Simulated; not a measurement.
Reactions of C3H4SSi, SMILES `C#CC1[SiH2]S1`.

Program: an electronic-structure code. Geometries: PBE0-D4/def2-TZVP. ΔE: electronic, gas phase. CCSD(T)/CBS is the MP2 limit (def2-TZVPP, def2-QZVPP) plus CCSD(T) − MP2 in def2-TZVPP, frozen cores. This one scheme is used for every species, atoms too. Functionals use def2-TZVPP. B3LYP here is the variant with VWN-RPA as its local correlation; programs differ in this. No spin–orbit coupling; open shells (•) take unrestricted orbitals. Spin–orbit coupling would lower the free atoms: a little for C, S, Si. Bonds to Ga are less sure, by a few kJ/mol each and by 10 to 20 or more in all where they break to atoms, as the def2 sets lack core-valence functions. Scalar relativity is left out up to krypton. Each species was taken in one conformer, which may not be the lowest.

```tsv
reaction	CCSD(T)/CBS(def2) (eV)
`C#CC1[SiH2]S1` + `[CH3][GaH2]` → `C#[C][GaH][CH3]` + `C1[SiH2]S1`	-0.72
`C#CC1[SiH2]S1` + `CCO` → `C#COCC` + `C1[SiH2]S1`	0.66
`C#CC1[SiH2]S1` → 3 C• + 4 H• + S• + Si•	?
`C#CC1[SiH2]S1` + H₂ → `C1[SiH2]S1` + `C#C`	-0.39
`C#CC1[SiH2]S1` + NH₃ → `NC1[SiH2]S1` + `C#C`	0.50
```

Problem. Fill in the missing values. (Best estimate.)

Solution. The calculation gave: `C#CC1[SiH2]S1` → 3 C• + 4 H• + S• + Si•: +36.52 eV.

Largest T1 diagnostic: 0.013, for `C#CC1[SiH2]S1`.

Wall times of runs on species here (2 to 11 atoms): PBE0-D4/def2-TZVPP single point (10 runs), 0.05 to 4 s each; PBE0-D4/def2-TZVP vibrational analysis (9 runs), 0.15 s to 3.2 min each. They ran on 2 to 4 threads of various AMD EPYC and Intel Xeon processors (where recorded). Some hosts were shared, so the times are rough. The program was a development build.
